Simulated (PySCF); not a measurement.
# Ionisation energy of Pa(68+) by level of theory

Pa(68+) [Ar] 3d5 [3d3/2^4 3d5/2^1, M_J = 5/2] → Pa(69+) [Ar] 3d4 [3d3/2^4, M_J = 0], as a difference of total energies. Computed with PySCF 2.14 in an uncontracted even-tempered set (15 s from 24 bohr⁻², ratio 2.8; 13 p from 31 bohr⁻², ratio 2.8; 8 d from 31 bohr⁻², ratio 2.8; 3 f from 100 bohr⁻², ratio 3), with the two-component X2C-1e Hamiltonian. Correlated levels: [Ne] frozen; the 72 highest virtual spinors dropped. "Screened" scales the spin-orbit matrix elements by Boettger's factors to mimic the two-electron term; Breit and QED terms are absent.

```tsv
method	ionisation energy (eV)
GHF (spin-free)	8149.5
GMP2 (spin-free)	8149.4
GHF (screened spin-orbit)	8038.6
GMP2 (screened spin-orbit)	8038.4
```

Breit and QED terms and the two-electron picture change are absent.

The spin-free rows relax to the high-spin LS determinant and lack the spin-orbit shift.

The labels give the starting determinants; with spin-orbit coupling the two ends relaxed to ⟨J²⟩ = 8.75, ⟨L²⟩ = 7.21, ⟨S²⟩ = 2.65 and ⟨J²⟩ = 0.00, ⟨L²⟩ = 2.55, ⟨S²⟩ = 2.55.

For comparison: 8040 ± 50 eV (theoretical estimate listed by NIST; NIST Atomic Spectra Database, ionization energies).
